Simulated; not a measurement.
Reactions of C₃H₆Se, SMILES `C=C(C)[SeH]`.

Isolated molecules relaxed with PBE0-D4/def2-TZVP; ΔE leaves out vibrations. CBS: MP2 limit from def2 TZ/QZ plus the TZ coupled-cluster correction, frozen cores. This one scheme is used for every species. def2 core potentials past Kr. For Ga, I, Se, Sn outer-core shells are correlated without core-valence functions, which leaves a few kJ/mol of doubt a bond. Scalar relativity is left out up to krypton. Each species was taken in one conformer, which may not be the lowest.

```
                                                                    reaction  CCSD(T)/CBS(def2) (eV)
`C=C(C)[SeH]` + `C[O][SnH]([Cl])[Cl]` → `C[O][Sn]([Cl])([Cl])[SeH]` + `C=CC`                   -1.21
                                 `C=C(C)[SeH]` + `C=O` → `O=C[SeH]` + `C=CC`                   -0.33
                                          `C=C(C)[SeH]` + H₂ → H₂Se + `C=CC`                   -0.55
       `C=C(C)[SeH]` + `[F][Ga]([F])[SH]` → `[F][Ga]([SH])[SeH]` + `C=C(C)F`                       ?
               `C=C(C)[SeH]` + `C=C(F)[SiH3]` → `C=C(F)[SiH2][SeH]` + `C=CC`                       ?
                               `C=C(C)[SeH]` + `CBC` → `CB(C)[SeH]` + `C=CC`                   -1.30
                                       `C=C(C)[SeH]` + HI → `C=C(C)I` + H₂Se                   -0.01
                                      `C=C(C)[SeH]` + H–F → `C=C(C)F` + H₂Se                    0.31
                               `C=C(C)[SeH]` + `OPO` → `OP(O)[SeH]` + `C=CC`                       ?
```

Fill in the missing values. (An estimate is asked.)

The program gave: `C=C(C)[SeH]` + `[F][Ga]([F])[SH]` → `[F][Ga]([SH])[SeH]` + `C=C(C)F`: -0.04 eV; `C=C(C)[SeH]` + `C=C(F)[SiH3]` → `C=C(F)[SiH2][SeH]` + `C=CC`: -1.02 eV; `C=C(C)[SeH]` + `OPO` → `OP(O)[SeH]` + `C=CC`: -0.64 eV.

Largest T1 diagnostic: 0.015, for `C=O`.

Wall times of runs on species here (2 to 11 atoms): PBE0-D4/def2-TZVP relaxation (20 runs), 0.15 to 93 s each on 2 to 4 threads, plus one NVIDIA H100 GPU for 2 of the runs; PBE0-D4/def2-TZVP vibrational analysis (16 runs), 0.15 s to 3.1 min each on 2 to 4 threads, plus one NVIDIA H100 GPU for one of the runs. They ran on various AMD EPYC, Arm Neoverse and Intel Xeon processors (where recorded). Some hosts and some GPUs were shared with other jobs. The program was a development build.
